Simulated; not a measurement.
`[SiH3]O[SiH2][SiH3]` + Cl• → `[SiH3]O[SiH][SiH3]`• + HCl at 500 K and 1 bar (hydrogen abstraction from the Si–H bond).

Calculated with an electronic-structure code (gas phase, PBE0-D4/def2-TZVP geometries, no zero-point term in ΔE). CBS: MP2 limit from def2 TZ/QZ plus the TZ coupled-cluster correction, frozen cores. This one scheme is used for every species, atoms too. Open shells (•) are unrestricted, without spin–orbit coupling. Spin–orbit coupling would lower the free atoms: a little for Cl. Each species was taken in one conformer, which may not be the lowest.

```csv
species,CCSD(T)/CBS energy (Eh),H − E (kJ/mol),S (J/(mol·K))
`[SiH3]O[SiH2][SiH3]`,-947.28799,243.7,472.4
Cl•,-459.70966,10.4,179.0
`[SiH3]O[SiH][SiH3]`•,-946.63642,217.7,468.8
HCl,-460.38127,32.5,201.9
```

H − E and S are ideal-gas, rigid-rotor, harmonic terms from PBE0-D4/def2-TZVP, for one conformer and one mirror image of each species, with the whole ground term of open shells counted as degenerate. 1 Eh = 2625.50 kJ/mol, R = 8.31446 J/(mol·K).

Question: By hand: ΔE, ΔH, ΔS and ΔG.

Answer: ΔE = (-946.63642) + (-460.38127) − (-947.28799) − (-459.70966) = -0.02004 Eh = -52.6 kJ/mol. Δ(H − E) = 217.7 + 32.5 − 243.7 − 10.4 = -3.9, so ΔH = -56.5 kJ/mol. ΔS = 468.8 + 201.9 − 472.4 − 179.0 = 19.3 J/(mol·K). ΔG = -56.5 − 500 × (19.3)/1000 = -66.2 kJ/mol.

Question: By hand: the equilibrium constant, and the temperature at which ΔG would vanish if ΔH and ΔS stayed fixed.

Answer: log₁₀ K = −ΔG/(RT ln 10) = 6.9. ΔH and −TΔS have one sign here, so there is no such temperature.

ΔH outweighs TΔS. A doubt of 5 kJ/mol in ΔE shifts log₁₀ K by 0.5 here. Other conformers and mirror images would add mixing entropy, several J/(mol·K) or more a flexible species. Modes under 60 cm⁻¹, often nearly free rotors, make the harmonic entropy too high. These are equilibria of isolated gas molecules and say nothing of rates. Largest T1 diagnostic: 0.015 (customary marks: 0.02 for closed shells, 0.045 for open ones).

Wall times of runs on species here (2 to 12 atoms): PBE0-D4/def2-TZVP relaxation (3 runs), 0.65 s to 3.1 min each; PBE0-D4/def2-TZVP vibrational analysis (3 runs), 1.5 s to 2.4 min each. They ran on 2 to 4 threads of AMD EPYC 7B13 (where recorded). Some hosts were shared, so the times are rough. The program was a development build.
